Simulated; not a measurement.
A set of 12 reactions (ligand exchange), with CCSD(T)/CBS values in kJ/mol:

| reaction | ΔE |
| --- | --- |
| `CCBO` + H₂S → `CCBS` + H₂O | 41.7 |
| `CBC[SiH2]C` + `O=C[SeH]` → `C[SiH2][Se]C=O` + `CBC` | -51.3 |
| `O[SiH]([SiH3])O[SiH3]` + `O[Si]F` → `F[Si]O[SiH3]` + `O[SiH](O)[SiH3]` | 3.9 |
| `[CH3][AlH][CH]=O` + `C[SiH2]N` → `[CH3][AlH][NH][SiH2]C` + `C=O` | -130.5 |
| `[SiH3]CC1[SiH2][SiH2]1` + `C=NCO` → `C=NCO[SiH3]` + `CC1[SiH2][SiH2]1` | -95.0 |
| `N[SiH2][Al]([OH])[Cl]` + HBr → `[OH][Al]([Cl])[Br]` + `N[SiH3]` | -157.6 |
| `S[Si](Cl)(Cl)Cl` + `OB(O)O` → `OB(O)O[Si](Cl)(Cl)Cl` + H₂S | -50.0 |
| `[NH2][Al]([SH])[CH2]F` + H₂S → `[NH2][Al]([SH])[SH]` + `CF` | -132.7 |
| `[SiH3][SiH2][SiH2][GeH3]` + NH₃ → `N[SiH2][SiH2][SiH3]` + GeH₄ | -10.2 |
| `C[CH2][Zn][Cl]` + H–F → `[F][Zn][Cl]` + `CC` | -83.1 |
| `C[SiH](F)C#N` + `[OH][AlH2]` → `C[SiH](F)[O][AlH2]` + `C#N` | -96.9 |
| `[F][Hf]([F])([F])[F]` + `OCC(F)(F)F` → `FC(F)(F)C[O][Hf]([F])([F])[F]` + H–F | 34.1 |

Calculated with an electronic-structure code (gas phase, PBE0-D4/def2-TZVP geometries, no zero-point term in ΔE). CCSD(T)/CBS adds triple-zeta CCSD(T) − MP2 to the extrapolated MP2 energy (def2 sets, frozen cores). This one scheme is used for every species. Functionals use def2-TZVPP. B3LYP here is the variant with VWN-RPA as its local correlation; programs differ in this. def2 core potentials past Kr. For Br, Ge, Hf, Se outer-core shells are correlated without core-valence functions, which leaves a few kJ/mol of doubt a bond. Scalar relativity is left out up to krypton. Each species was taken in one conformer, which may not be the lowest.

Give the mean, mean absolute and largest difference (level minus CCSD(T)/CBS, kJ/mol) for: r2SCAN-D4, ωB97X-V, ωB97M-V, r2SCAN, B3LYP, HF/def2-TZVPP, MP2/def2-TZVPP, SCS-MP2/def2-TZVPP, CCSD/def2-TZVPP, HF/def2-QZVPP, MP2/def2-QZVPP, SCS-MP2/def2-QZVPP, HF/CBS(def2), MP2/CBS(def2). (Estimate.)

The program gave:
| level | mean | mean absolute | largest |
| --- | --- | --- | --- |
| r2SCAN-D4 | 1.8 | 2.3 | 12.7 |
| ωB97X-V | 1.8 | 4.1 | 10.7 |
| ωB97M-V | 2.1 | 3.6 | 9.2 |
| r2SCAN | 1.8 | 2.8 | 14.4 |
| B3LYP | 1.9 | 6.3 | 14.0 |
| HF/def2-TZVPP | -9.5 | 14.3 | -31.4 |
| MP2/def2-TZVPP | -1.4 | 4.2 | 11.7 |
| SCS-MP2/def2-TZVPP | -2.2 | 3.9 | -9.3 |
| CCSD/def2-TZVPP | -0.6 | 3.1 | -7.7 |
| HF/def2-QZVPP | -10.5 | 15.6 | -39.4 |
| MP2/def2-QZVPP | -2.1 | 3.9 | -10.8 |
| SCS-MP2/def2-QZVPP | -2.9 | 3.6 | -9.5 |
| HF/CBS(def2) | -10.6 | 15.8 | -40.5 |
| MP2/CBS(def2) | -2.0 | 4.4 | -12.1 |

The largest T1 diagnostic in the set is 0.016, for `[F][Hf]([F])([F])[F]` (customary mark 0.02).

CCSD(T)/CBS is a level of theory with its own doubt, and the functionals carry their triple-zeta basis error, so these figures describe this set and don't rank the functionals.

Wall-clock times of runs on species here (2 to 16 atoms): PBE0-D4/def2-TZVPP single point (45 runs), 0.15 to 10 s each on 2 to 8 threads, plus one NVIDIA H100 GPU for 3 of the runs; wB97X-V/def2-TZVPP single point (45 runs), 0.4 to 17 s each on 2 to 8 threads, plus one NVIDIA H100 GPU for 3 of the runs; MP2/def2-QZVPP single point (26 runs), 3.3 to 40 s each on 2 to 8 threads, plus one NVIDIA H100 GPU for 4 of the runs; PBE0-D4/def2-TZVP vibrational analysis (34 runs), 0.8 s to 4.3 min each on 2 to 8 threads, plus one NVIDIA H100 GPU for 3 of the runs. They ran on various AMD EPYC, Arm Neoverse and Intel Xeon processors (where recorded). Some hosts and some GPUs were shared, so the times are rough. The program was a development build.
